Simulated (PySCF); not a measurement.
Members of one series of related molecules.

All values: wB97X-D/def2-SVPD (PySCF) at PBE0-D3(BJ)/def2-SVP geometries, gas phase, one conformer each. Core orbitals are frozen in the response; Δα² is half the sum of the squared differences of the principal polarisabilities. The calculation is non-relativistic, for bromine too.

Question: Rank by mean static polarisability, highest first.
A. `C[c]12->[Ti+]345([Cl])([Cl])([Cl])<-[c]1(C)[c]->3(C)[c-]->4(C)[c]->52C` (TiCp*Cl3)
B. `C[c]12->[Ti+]345([NH2])([NH2])([NH2])<-[c]1(C)[c]->3(C)[c-]->4(C)[c]->52C` (TiCp*(NH2)3)
C. `C[c]12->[Ti+]345([F])([F])([F])<-[c]1(C)[c]->3(C)[c-]->4(C)[c]->52C` (TiCp*F3)
D. `C[c]12->[Ti+]345([Br])([Br])([Br])<-[c]1(C)[c]->3(C)[c-]->4(C)[c]->52C` (TiCp*Br3)

Answer: D (31.55 Å³), A (27.77 Å³), B (26.07 Å³), C (21.11 Å³).

Question: Rank by polarisability anisotropy Δα, highest first.
A. TiCp*(NH2)3, `C[c]12->[Ti+]345([NH2])([NH2])([NH2])<-[c]1(C)[c]->3(C)[c-]->4(C)[c]->52C`
B. TiCp*Cl3, `C[c]12->[Ti+]345([Cl])([Cl])([Cl])<-[c]1(C)[c]->3(C)[c-]->4(C)[c]->52C`
C. TiCp*F3, `C[c]12->[Ti+]345([F])([F])([F])<-[c]1(C)[c]->3(C)[c-]->4(C)[c]->52C`

Answer: C (3.80 Å³), A (2.61 Å³), B (1.59 Å³).

All values together:

```csv
SMILES,change,formula,μ (D),HOMO (eV),LUMO (eV),α (Å³),Δα (Å³),electrons,α per electron (Å³)
C[c]12->[Ti+]345([Cl])([Cl])([Cl])<-[c]1(C)[c]->3(C)[c-]->4(C)[c]->52C,parent,C10H15Cl3Ti,6.09,-9.00,-0.86,27.77,1.59,148,0.188
C[c]12->[Ti+]345([NH2])([NH2])([NH2])<-[c]1(C)[c]->3(C)[c-]->4(C)[c]->52C,ligand (all three): Cl to NH2,C10H21N3Ti,0.99,-7.83,1.40,26.07,2.61,124,0.210
C[c]12->[Ti+]345([Br])([Br])([Br])<-[c]1(C)[c]->3(C)[c-]->4(C)[c]->52C,ligand (all three): Cl to Br,C10H15Br3Ti,6.27,-8.88,-1.04,31.55,1.43,202,0.156
C[c]12->[Ti+]345([F])([F])([F])<-[c]1(C)[c]->3(C)[c-]->4(C)[c]->52C,ligand (all three): Cl to F,C10H15F3Ti,4.32,-8.78,0.16,21.11,3.80,124,0.170
```

Conformers: `C[c]12->[Ti+]345([Cl])([Cl])([Cl])<-[c]1(C)[c]->3(C)[c-]->4(C)[c]->52C` (singlet state); `C[c]12->[Ti+]345([NH2])([NH2])([NH2])<-[c]1(C)[c]->3(C)[c-]->4(C)[c]->52C` (singlet state); `C[c]12->[Ti+]345([Br])([Br])([Br])<-[c]1(C)[c]->3(C)[c-]->4(C)[c]->52C` (singlet state); `C[c]12->[Ti+]345([F])([F])([F])<-[c]1(C)[c]->3(C)[c-]->4(C)[c]->52C` (singlet state).

Q: Give the shifts from the parent, `C[c]12->[Ti+]345([Cl])([Cl])([Cl])<-[c]1(C)[c]->3(C)[c-]->4(C)[c]->52C`.

A: 
```csv
SMILES,change in μ (D),change in HOMO (eV),change in LUMO (eV),change in mean α (Å³)
C[c]12->[Ti+]345([NH2])([NH2])([NH2])<-[c]1(C)[c]->3(C)[c-]->4(C)[c]->52C,-5.10,+1.17,+2.26,-1.70
C[c]12->[Ti+]345([Br])([Br])([Br])<-[c]1(C)[c]->3(C)[c-]->4(C)[c]->52C,+0.18,+0.12,-0.18,+3.78
C[c]12->[Ti+]345([F])([F])([F])<-[c]1(C)[c]->3(C)[c-]->4(C)[c]->52C,-1.77,+0.22,+1.02,-6.66
```

Run times: 4 timed runs behind this (TDDFT wB97X-D/def2-SVPD; inputs of 29 to 35 atoms) took 4.1 to 14 min of wall time each, on 2 threads of various AMD EPYC and Intel Xeon processors. The hosts were shared, so the times are rough.
